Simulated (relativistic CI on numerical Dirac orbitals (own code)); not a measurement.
# Radial parameters of Sg⁸¹⁺

Computed by Dirac-Coulomb-Breit CI, KLI orbitals optimised for each configuration, a model potential for QED, unscaled Slater integrals (own radial code, finite nucleus).

Slater integrals F^k, G^k are unscaled and averaged over j, outside the closed core [Ne]; ζ comes from projecting the Hamiltonian with its Breit term on Σ l·s of the shell.

- 3s²3p⁶3d⁷: F^2(3d,3d) = 924790, F^4(3d,3d) = 596920, ζ(3d) = 1.2176e+06 cm⁻¹; <r>(3d) = 0.1101, <r^2>(3d) = 0.01407 (bohr units).
- 3s²3p⁵3d⁸: ζ(3p) = 1.0928e+07, F^2(3d,3d) = 924140, F^4(3d,3d) = 596470, F^2(3p,3d) = 811620, G^1(3p,3d) = 869920, G^3(3p,3d) = 575900, ζ(3d) = 1.2121e+06 cm⁻¹; <r>(3p) = 0.1191, <r^2>(3p) = 0.01665, <r>(3d) = 0.1102, <r^2>(3d) = 0.01408 (bohr units).
- 3s²3p⁴3d⁹: F^2(3p,3p) = 793290, ζ(3p) = 1.0929e+07, F^2(3p,3d) = 811330, G^1(3p,3d) = 869990, G^3(3p,3d) = 575830, ζ(3d) = 1.2067e+06 cm⁻¹; <r>(3p) = 0.1191, <r^2>(3p) = 0.01666, <r>(3d) = 0.1103, <r^2>(3d) = 0.0141 (bohr units).

Give the Racah parameters of the d shell in 3s²3p⁶3d⁷.

B = F²/49 − 5F⁴/441 = 12105 cm⁻¹ and C = 35F⁴/441 = 47375 cm⁻¹.

Averages of the first 10 configurations, taken without configuration mixing, which lowers the lowest level and can move excited configurations by several eV; other configurations of the list can lie among them:

```csv
Configuration,Parity,States,Average energy above the lowest level (eV)
3s²3p⁶3d⁷,even,120,472.6
3s²3p⁵3d⁸,odd,270,1959.0
3s²3p⁴3d⁹,even,150,3458.5
3s3p⁶3d⁸,even,90,3742.7
3p⁶3d⁹,even,10,7030.9
3s3p⁵3d⁹,odd,120,5226.2
3s²3p⁶3d⁶4s,even,420,4453.0
3s²3p⁶3d⁶4p,odd,1260,5134.5
3s²3p⁴3d⁸4s,even,1350,7412.3
3s²3p⁶3d⁶4d,even,2100,5710.2
```

Timing: the run behind this needed 3.1 s of wall time on one thread (processor not recorded).
